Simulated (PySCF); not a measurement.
Series B-XY, Y = H, computed as singlets and as triplets. All species are isolated molecules in the gas phase. One relaxed conformer stands for each flexible species; it need not be the lowest. Strings in code marks are SMILES.

These are PBE-D3(BJ)/def2-TZVPD // PBE0-D3(BJ)/def2-TZVPD (PySCF) values and carry that method's errors. Every species is an anion. A positive orbital energy means that the electron is not bound at this level and is held only by the finite basis set, so these values depend on the basis and are not electron detachment energies. A dash marks a singlet, for which no value is listed. 

```
species                                                               highest occupied spin orbital (eV)
--------------------------------------------------------------------  ----------------------------------
X = H, multiplicity 3 (`[BH2-]` (near-degenerate triplet))                                          2.80
X = chloro, multiplicity 3 (`[BH-]Cl` (excited triplet))                                            2.68
X = hydroxy, multiplicity 1 (`[BH-]O` (lower singlet))                                                 –
X = amino, multiplicity 1 (`[BH-]N` (lower singlet))                                                   –
X = amino, multiplicity 3 (`[BH-]N` (excited triplet))                                              2.84
X = silyl, multiplicity 3 (`[SiH3][BH-]` (lower triplet))                                           1.60
X = boryl, multiplicity 1 (`[BH-]B` (lower singlet))                                                   –
X = ethynyl, multiplicity 3 (`C(#C)[BH-]` (near-degenerate triplet))                                1.80
X = mercapto, multiplicity 1 (`S[BH-]` (lower singlet))                                                –
X = mercapto, multiplicity 3 (`S[BH-]` (excited triplet))                                           1.99
X = isocyano, multiplicity 3 (`[N+](#[C-])[BH-]` (excited triplet))                                  [?]
X = AlH2, multiplicity 3 (`[BH-][AlH2]` (near-degenerate triplet))                                   [?]
```

Problem. Some entries are withheld; supply them.

Solution. 
- X = isocyano, multiplicity 3 (`[N+](#[C-])[BH-]` (excited triplet)), highest occupied spin orbital (eV): 1.88
- X = AlH2, multiplicity 3 (`[BH-][AlH2]` (near-degenerate triplet)), highest occupied spin orbital (eV): 1.31
